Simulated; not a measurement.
Species: Th II. Configuration: [Rn] 6d1 7s2.

Calculated with a radial shooting solver on a logarithmic mesh with Libxc functionals: Dirac Kohn-Sham, PBEsol, spin-unpolarised, spherical densities, finite nucleus; open shells fill j = l - 1/2 first; Fermi nuclear charge, rms radius 5.7848 fm.

Energy parts (eV):
part                       energy
total                  -721517.96
kinetic                 872403.11
electron-nucleus      -1851102.60
Hartree                 269492.38
exchange-correlation    -12310.85

Orbitals (lengths in bohr, moments of r in powers of bohr; r(90%) holds 90 % of the orbital's charge):
| orbital | occ. | eigenvalue (eV) | r(90%) | <r^4> | small-component weight |
|---|---|---|---|---|---|
| 1s1/2 | 2 | -109636.2 | 0.0261 | 2.207e-07 | 1.21e-01 |
| 2s1/2 | 2 | -20316.59 | 0.0924 | 0.00003027 | 2.84e-02 |
| 2p1/2 | 2 | -19596.65 | 0.0801 | 0.00001739 | 2.85e-02 |
| 2p3/2 | 4 | -16165.89 | 0.0933 | 0.00003172 | 2.43e-02 |
| 3s1/2 | 2 | -5096.383 | 0.225 | 0.001079 | 9.70e-03 |
| 3p1/2 | 2 | -4764.967 | 0.216 | 0.0009171 | 9.67e-03 |
| 3p3/2 | 4 | -3979.310 | 0.241 | 0.001422 | 8.43e-03 |
| 3d3/2 | 4 | -3442.730 | 0.216 | 0.0009059 | 8.33e-03 |
| 3d5/2 | 6 | -3281.416 | 0.223 | 0.001028 | 8.01e-03 |
| 4s1/2 | 2 | -1286.065 | 0.475 | 0.02221 | 3.49e-03 |
| 4p1/2 | 2 | -1137.041 | 0.479 | 0.02273 | 3.39e-03 |
| 4p3/2 | 4 | -934.4613 | 0.530 | 0.03402 | 2.91e-03 |
| 4d3/2 | 4 | -693.8321 | 0.541 | 0.03631 | 2.71e-03 |
| 4d5/2 | 6 | -656.3471 | 0.556 | 0.04066 | 2.59e-03 |
| 4f5/2 | 6 | -340.6261 | 0.572 | 0.04571 | 2.25e-03 |
| 4f7/2 | 8 | -331.0690 | 0.580 | 0.04833 | 2.20e-03 |
| 5s1/2 | 2 | -288.8949 | 0.987 | 0.4178 | 1.09e-03 |
| 5p1/2 | 2 | -231.9902 | 1.04 | 0.5090 | 1.00e-03 |
| 5p3/2 | 4 | -185.4671 | 1.15 | 0.7688 | 8.42e-04 |
| 5d3/2 | 4 | -101.8580 | 1.33 | 1.363 | 6.57e-04 |
| 5d5/2 | 6 | -95.0115 | 1.37 | 1.543 | 6.22e-04 |
| 6s1/2 | 2 | -52.9329 | 2.17 | 9.838 | 2.69e-04 |
| 6p1/2 | 2 | -36.4312 | 2.45 | 15.81 | 2.17e-04 |
| 6p3/2 | 4 | -28.4558 | 2.77 | 25.78 | 1.72e-04 |
| 7s1/2 | 2 | -10.0790 | 5.29 | 340.5 | 4.78e-05 |
| 6d3/2 | 1 | -9.8507 | 4.20 | 132.5 | 8.07e-05 |
| 6d5/2 | 0 | -9.2208 | 4.37 | 155.4 | 7.44e-05 |

The highest occupied level is 6d3/2 at -9.851 eV. Summed over all electrons, <r^2> = 88.75 bohr^2, which gives a Langevin (diamagnetic) susceptibility term of -70.3 x 10^-6 cm^3/mol. The density falls to 0.001 e/bohr^3 at r = 5.09 bohr.

Run time: the run behind this needed 0.26 s (wall time) on one thread (processor not recorded).
